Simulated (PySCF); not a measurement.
Changes within a family of molecules, several properties at once.

PySCF, B3LYP/def2-SVPD, density fitting, gas phase; each molecule at its own PBE0-D3(BJ)/def2-SVP geometry, one conformer. Singlet excitations by full TDDFT with frozen cores, triplets by Tamm–Dancoff TDDFT and ionisation energies by ΔSCF, from the lowest of the holes tried. 

Torsions of the conformers computed, which needn't be the lowest (atom-mapped SMILES):
- `[BH2:1][NH:2][BH:3][CH2:4][CH3:5]`: B1–N2–B3–C4 -179°, N2–B3–C4–C5 -1°
- `[BH2:1][NH:2][BH:3][Cl:4]`: B1–N2–B3–Cl4 180°
- `[BH2:1][NH:2][BH:3][C:4]([CH3:5])([CH3:6])[CH3:7]`: B1–N2–B3–C4 180°, N2–B3–C4–C5 -121°
- `[BH2:1][NH:2][BH:3][CH2:4][O:5][CH3:6]`: B1–N2–B3–C4 -179°, N2–B3–C4–O5 -1°, B3–C4–O5–C6 178°
- `[BH2:1][NH:2][BH:3][B:4]([Cl:5])[Cl:6]`: B1–N2–B3–B4 0°, N2–B3–B4–Cl5 -91°

The conformers of `BNBN1CCCC1` aren't listed.

Reference: `BNBCC`, with HOMO energy -8.41 eV, LUMO energy -1.20 eV, lowest singlet excitation 5.99 eV, lowest triplet excitation 5.58 eV, mean polarisability 63.9 au and vertical ionisation energy 10.58 eV.

Changes against it:

```csv
molecule,Δ HOMO energy (eV),Δ LUMO energy (eV),Δ lowest singlet excitation (eV),Δ lowest triplet excitation (eV),Δ mean polarisability (au),Δ vertical ionisation energy (eV)
BNBCOC,+0.90,-0.02,-0.50,-0.20,+5.8,-0.65
BNBB(Cl)Cl,+0.29,-0.72,-0.91,-1.10,+14.7,-0.28
BNBN1CCCC1,+1.84,+0.57,-0.67,-1.08,+28.7,-2.00
```

Rows whose labels were lost:

```json
{"row": "P", "Δ HOMO energy (eV)": "+0.49", "Δ LUMO energy (eV)": "-0.05", "Δ lowest singlet excitation (eV)": "-0.44", "Δ lowest triplet excitation (eV)": "-0.37", "Δ mean polarisability (au)": "+24.7", "Δ vertical ionisation energy (eV)": "-0.66"}
{"row": "Q", "Δ HOMO energy (eV)": "-0.36", "Δ LUMO energy (eV)": "-0.47", "Δ lowest singlet excitation (eV)": "-0.03", "Δ lowest triplet excitation (eV)": "+0.14", "Δ mean polarisability (au)": "-11.0", "Δ vertical ionisation energy (eV)": "+0.67"}
```

**Question.** Which row belongs to which of `BNBCl` and `BNBC(C)(C)C`?

**Answer.** P = `BNBC(C)(C)C` and Q = `BNBCl`. P and Q are told apart most clearly by the mean polarisability (+24.7 against -11.0 au).

**Question.** Which row has the smallest HOMO–LUMO gap and which the largest, and does the HOMO or the LUMO shift more there?

**Answer.** Smallest, counted from the reference: `BNBN1CCCC1`, -1.27 eV (HOMO +1.84, LUMO +0.57), the larger shift being that of the HOMO. Largest: Q, -0.11 eV (HOMO -0.36, LUMO -0.47), the larger shift being that of the LUMO. The gap of the reference itself lies above all of them.

Cost: 6 timed runs behind this (TDDFT B3LYP/def2-SVPD; inputs of 8 to 20 atoms) took 41 s to 6.2 min of wall time each (median 4.1 min), on one thread of various Arm Neoverse and Intel Xeon processors. The hosts were shared, so the times are rough.
